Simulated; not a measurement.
Values are calculated unless marked as measured or tabulated.
Neutral ruthenium, 44 electrons, occupied as [Kr] 4d7 5s1. Level of theory: scalar-relativistic Kohn-Sham, PBE, spin-polarised, spherical densities, finite nucleus; open shells are filled with parallel spins first (spin-orbit coupling, left out, can overturn this in heavy ions); Fermi nuclear charge, rms radius 4.4809 fm (a radial shooting solver on a logarithmic mesh with Libxc functionals).

Radial electron density D(r) = 4 pi r^2 rho(r):

| r (bohr) | D(r) (e/bohr) | spin D(r) |
|---|---|---|
| 0.002862 | 6.101 | 0.000621 |
| 0.003332 | 7.806 | 0.000792 |
| 0.003879 | 9.920 | 0.00100 |
| 0.004516 | 12.51 | 0.00126 |
| 0.005257 | 15.63 | 0.00156 |
| 0.00612 | 19.31 | 0.00190 |
| 0.007124 | 23.58 | 0.00229 |
| 0.008294 | 28.38 | 0.00270 |
| 0.009733 | 33.88 | 0.00313 |
| 0.01133 | 39.30 | 0.00349 |
| 0.01319 | 44.59 | 0.00374 |
| 0.01536 | 49.34 | 0.00380 |
| 0.01788 | 53.08 | 0.00359 |
| 0.02081 | 55.37 | 0.00303 |
| 0.02423 | 55.91 | 0.00209 |
| 0.02821 | 54.73 | 0.000842 |
| 0.03284 | 52.29 | -0.000481 |
| 0.03853 | 49.40 | -0.00143 |
| 0.04486 | 47.71 | -0.00106 |
| 0.05222 | 48.32 | 0.00171 |
| 0.0608 | 51.89 | 0.00843 |
| 0.07078 | 57.92 | 0.0210 |
| 0.0824 | 64.59 | 0.0416 |
| 0.09592 | 69.17 | 0.0729 |
| 0.1117 | 69.21 | 0.118 |
| 0.13 | 64.03 | 0.179 |
| 0.1526 | 55.12 | 0.261 |
| 0.1776 | 47.58 | 0.349 |
| 0.2068 | 44.77 | 0.429 |
| 0.2407 | 47.47 | 0.471 |
| 0.2802 | 52.46 | 0.443 |
| 0.3262 | 54.41 | 0.330 |
| 0.3798 | 49.66 | 0.161 |
| 0.4421 | 38.92 | 0.0181 |
| 0.5147 | 26.59 | 0.00772 |
| 0.604 | 17.19 | 0.227 |
| 0.7031 | 13.62 | 0.653 |
| 0.8186 | 13.65 | 1.19 |
| 0.9529 | 14.21 | 1.68 |
| 1.109 | 13.29 | 1.96 |
| 1.291 | 10.80 | 2.00 |
| 1.503 | 7.786 | 1.85 |
| 1.75 | 5.180 | 1.59 |
| 2.038 | 3.336 | 1.31 |
| 2.391 | 2.102 | 1.02 |
| 2.784 | 1.359 | 0.764 |
| 3.241 | 0.8563 | 0.536 |
| 3.773 | 0.5064 | 0.342 |
| 4.392 | 0.2726 | 0.195 |
| 5.113 | 0.1308 | 0.0981 |
| 5.952 | 0.05471 | 0.0425 |
| 6.929 | 0.01932 | 0.0154 |
| 8.067 | 0.005525 | 0.00448 |
| 9.467 | 0.001130 | 0.000920 |
| 11.02 | 0.0001872 | 0.000151 |

D(r) has 4 maxima, at r = 0.0235, 0.104, 0.318, 0.953 bohr, and minima at 0.0467, 0.205, 0.750 bohr, inside which lie 2.01, 11.08, 29.12 electrons.

Timing: the run behind this took 0.21 s of wall time on one thread (processor not recorded).
